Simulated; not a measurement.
Problem. The table gives one normalised radial function P(r) = r R(r) (large component) of Ac4+ in [Hg] 6p5 (r in bohr). Method: Dirac Kohn-Sham, PBE, spin-unpolarised, spherical densities, finite nucleus; open shells fill j = l - 1/2 first; Fermi nuclear charge, rms radius 5.6697 fm; computed with a radial shooting solver on a logarithmic mesh with Libxc functionals.

r            P
0.0008791   0.0000
0.001182    0.0000
0.001589    0.0000
0.002136    0.0001
0.002872    0.0002
0.003831    0.0006
0.005151    0.0013
0.006925    0.0028
0.00931     0.0063
0.01252     0.0137
0.0167      0.0283
0.02245     0.0570
0.03018     0.1087
0.04057     0.1918
0.05455     0.3043
0.07334     0.4136
0.09782     0.4410
0.1315      0.2831
0.1768     -0.0971
0.2377     -0.5202
0.3196     -0.6163
0.4297     -0.1551
0.5731      0.5975
0.7706      1.1295
1.036       1.0812
1.393       0.6557
1.873       0.2564
2.518       0.0599
3.358       0.0078
4.515       0.0004
6.07        0.0000

Which n and l does it have? It may be an empty orbital.

Solution. n = 5, l = 2: the number of nodes gives n - l - 1 = 2, the rise at small r points to l (this Dirac orbital starts outside the nucleus as r^gamma with gamma = sqrt((l + 1)^2 - (Z/c)^2) = 2.93; the j = 5/2 orbital of l + 1 starts with the same power, but with a smaller coefficient, and then steepens), and the extent must fit the shell. The curve is that of 5d5/2; the two j differ most near the nucleus, where j = l - 1/2 has the larger amplitude, and in heavy atoms j = l - 1/2 is also the more compact. 5d5/2: eigenvalue -111.79 eV, 2 radial nodes at r = 0.166, 0.458 bohr, <r> = 0.971 bohr, 90 % of the charge inside 1.42 bohr.

Cost: the calculation behind this took 0.16 s of wall time on one thread (processor not recorded).
